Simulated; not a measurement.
Results of a calculation; reference values are marked as such.
Task: These are the eigenvalues of the occupied orbitals of an atom or ion with whole-number occupations (hartree). Code: a radial shooting solver on a logarithmic mesh with Libxc functionals. Model: scalar-relativistic Kohn-Sham, SCAN, spin-polarised, spherical densities, finite nucleus; meta-GGA in the generalised Kohn-Sham scheme; Fermi nuclear charge, rms radius of each element as measured or else 0.836 A^(1/3) + 0.57 fm.

| orbital | eigenvalue |
|---|---|
| 1s down | -5166.604 |
| 1s up | -5166.603 |
| 2s up | -1038.302 |
| 2s down | -1038.298 |
| 2p up | -848.5249 |
| 2p down | -848.5211 |
| 3s up | -306.7364 |
| 3s down | -306.6920 |
| 3p up | -254.6727 |
| 3p down | -254.6190 |
| 3d up | -214.5875 |
| 3d down | -214.5388 |
| 4s up | -117.3148 |
| 4s down | -117.2141 |
| 4p up | -99.95722 |
| 4p down | -99.86368 |
| 4d up | -84.36990 |
| 4d down | -84.27729 |
| 4f up | -68.91582 |
| 4f down | -68.81176 |

Which element is it, and in what charge state? The configuration may be excited. Open shells, if any, are filled with parallel spins first.

Result: Z = 99, einsteinium, charge +40: Es40+ in [Kr] 4d10 4f13. The list shows which subshells hold electrons but not how many an open one holds; the 1s level, -5166.6 hartree, gives Z - s = 101.7 by -(Z - s)^2/2, which with screening and relativity narrows Z to a few neighbours, and the depths of the outer levels then fix element, charge and occupations together.

The calculation behind this took 0.29 s of wall time on one thread (processor not recorded).
